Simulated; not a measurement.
Results of a calculation; reference values are marked as such.
Ho, configuration [Xe] 4f11 6s2 (the NIST ground configuration).

Code: a radial shooting solver on a logarithmic mesh with Libxc functionals. Model: Dirac Kohn-Sham, PBE, spin-unpolarised, spherical densities, finite nucleus; open shells are shared between the two j in proportion to 2j + 1; Fermi nuclear charge, rms radius 5.2022 fm.

Energy parts (eV):
part                      energy
total                 -343605.36
kinetic                377991.71
electron-nucleus      -848648.35
Hartree                134446.73
exchange-correlation    -7395.45

Orbitals (lengths in bohr, moments of r in powers of bohr):
orbital     occ.  eigenvalue (eV)       <r^4>
1s1/2          2        -55423.61   9.258e-07
2s1/2          2        -9265.647   0.0001441
2p1/2          2        -8819.695  0.00008842
2p3/2          4        -7962.782   0.0001195
3s1/2          2        -2069.389    0.005497
3p1/2          2        -1874.076    0.004948
3p3/2          4        -1695.090    0.006194
3d3/2          4        -1359.941    0.004385
3d5/2          6        -1320.834    0.004700
4s1/2          2        -408.7348      0.1347
4p1/2          2        -331.1474      0.1518
4p3/2          4        -291.0098      0.1905
4d3/2          4        -163.2302      0.2679
4d5/2          6        -155.9474      0.2886
4f5/2    4.71429          -3.6923       4.004
4f7/2    6.28571          -2.7159       5.138
5s1/2          2         -50.2735       5.094
5p1/2          2         -29.4256       9.046
5p3/2          4         -24.4235       12.35
6s1/2          2          -3.7900       576.0

The highest occupied level is 4f7/2 at -2.716 eV. The electron density at the nucleus is 8.054e+05 e/bohr^3. The density falls to 0.001 e/bohr^3 at r = 5.13 bohr. Summed over all electrons, <r^2> = 76.57 bohr^2, which gives a Langevin (diamagnetic) susceptibility term of -60.6 x 10^-6 cm^3/mol.

Cost: the run behind this took 0.23 s of wall time on one thread (processor not recorded).
